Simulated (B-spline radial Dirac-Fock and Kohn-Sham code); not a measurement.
## Binding energies of Bk⁵⁰⁺ at several levels of theory

System: Bk⁵⁰⁺, [Kr] 4d10 4f1.

The density-functional columns are spherical, spin-unpolarised Dirac-Kohn-Sham results without Breit or QED terms: −ε is minus the orbital energy of the initial state and ΔSCF the difference of two total energies. The reference in the last column comes from multi-electron Dirac-Fock with separately optimised hole states, Breit and Lamb-shift corrections added in first order. All numbers are from a B-spline atomic structure program, in eV; a selection of levels is shown. The Kohn-Sham columns are given as differences from the reference. For the 1s level of heavy atoms much of the gap between ΔSCF and the reference is the Breit and QED part, -889.5 eV here; for other levels the error of the functional can be larger.

| level | LDA −ε − DF | LDA ΔSCF − DF | Dirac-Fock |
| --- | --- | --- | --- |
| 1s | +17.7 | +892.3 | 134001.6 |
| 2s | -215.2 | -20.1 | 27715.5 |
| 2p1/2 | -131.1 | +117.2 | 26819.6 |
| 2p3/2 | -186.5 | +6.6 | 21883.7 |
| 3s | -141.5 | -64.1 | 8958.8 |
| 3p1/2 | -113.3 | -30.6 | 8557.7 |
| 3p3/2 | -113.7 | -41.2 | 7374.4 |
| 3d3/2 | -87.4 | -3.5 | 6761.8 |
| 3d5/2 | -90.7 | -10.0 | 6531.8 |
| 4s | -74.6 | -33.8 | 3915.7 |
| 4p1/2 | -59.7 | -18.3 | 3731.4 |
| 4p3/2 | -60.8 | -23.1 | 3361.0 |
| 4d3/2 | -37.0 | +2.1 | 3073.8 |
| 4d5/2 | -38.2 | 0.0 | 3002.6 |
| 4f | -38.3 | +3.6 | 2673.1 |

Values without a named source are computed, but for edge energies of neutral atoms, which are taken from tables.
